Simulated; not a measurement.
Reactions of FH3SSi2, SMILES `F[SiH]1[SiH2]S1`.

Isolated molecules relaxed with PBE0-D4/def2-TZVP; ΔE leaves out vibrations. CCSD(T)/CBS adds triple-zeta CCSD(T) − MP2 to the extrapolated MP2 energy (def2 sets, frozen cores). This one scheme is used for every species. Functionals use def2-TZVPP. One conformer a species, not always the lowest.

```
                                                               reaction  PBE-D4 (kJ/mol)  CCSD/CBS(def2) (kJ/mol)  ωB97X-V (kJ/mol)
                       `F[SiH]1[SiH2]S1` + H₂ → `[SiH2]1[SiH2]S1` + H–F              103                      103               108
`F[SiH]1[SiH2]S1` + `NC(O)S[SiH3]` → `N[SiH]1[SiH2]S1` + `OC(F)S[SiH3]`               68                       80                72
   `F[SiH]1[SiH2]S1` + `[NH2][AlH2]` → `[NH2][AlH][SiH]1[SiH2]S1` + H–F               78                       99               104
`F[SiH]1[SiH2]S1` + `C[SiH]1OB1O` → `C[Si]1(F)[SiH2]S1` + `OB1O[SiH2]1`               -7                       -4                -5
`F[SiH]1[SiH2]S1` + `CO[SiH](O)Cl` → `Cl[SiH]1[SiH2]S1` + `CO[SiH](O)F`              -14                      -17               -14
```

Question: Give the CCSD(T)/CBS values in the same order. (Estimate.)

Answer: The calculation gave: 105, 79, 94, -5, -17 kJ/mol.

Largest T1 diagnostic: 0.015, for `OB1O[SiH2]1`.

Wall-clock times of runs on species here (2 to 12 atoms): PBE-D4/def2-TZVPP single point (15 runs), 0.1 to 5.5 s each on 2 to 4 threads; CCSD(T)/def2-TZVPP single point (15 runs), 0.1 s to 3.1 min each on 2 to 4 threads, plus one NVIDIA H100 GPU for one of the runs. They ran on various AMD EPYC, Arm Neoverse and Intel Xeon processors (where recorded). Some hosts and some GPUs were shared with other jobs. The program was a development build.
